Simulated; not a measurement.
Correlation energies from several functionals, in hartree. Species: Kr3+ [Ar] 3d10 4s2 4p3; Zn2+ [Ar] 3d10; Ru3+ [Kr] 4d5. Method: non-relativistic Kohn-Sham, r2SCAN, spin-polarised, spherical densities, point nucleus; meta-GGA in the generalised Kohn-Sham scheme; computed with a radial shooting solver on a logarithmic mesh with Libxc functionals. Every spin shell is full or empty, so the densities are truly spherical. Functionals are evaluated on that one density, not self-consistently.

| functional | Kr3+ | Zn2+ | Ru3+ |
|---|---|---|---|
| PW92 | -3.0860 | -2.5745 | -3.9157 |
| VWN5 | -3.1007 | -2.5869 | -3.9339 |
| Wigner | -1.6972 | -1.5016 | -2.1032 |
| Chachiyo | -3.0404 | -2.5358 | -3.8583 |
| PBE | -1.6302 | -1.3621 | -2.1374 |
| PBEsol | -1.8664 | -1.5566 | -2.4264 |
| LYP | -1.6223 | -1.3729 | -2.0491 |
| AM05 | -2.8546 | -2.3738 | -3.6413 |
| OP (B88) | -1.5619 | -1.3354 | -1.9861 |
| TPSS | -1.6336 | -1.3651 | -2.1387 |
| B95 | -1.9800 | -1.6326 | -2.5965 |
| Tao-Mo | -1.5592 | -1.2995 | -2.0567 |

Cost: 3 timed runs behind this took 0.15 to 0.17 s of wall time each, on one thread (processor not recorded).
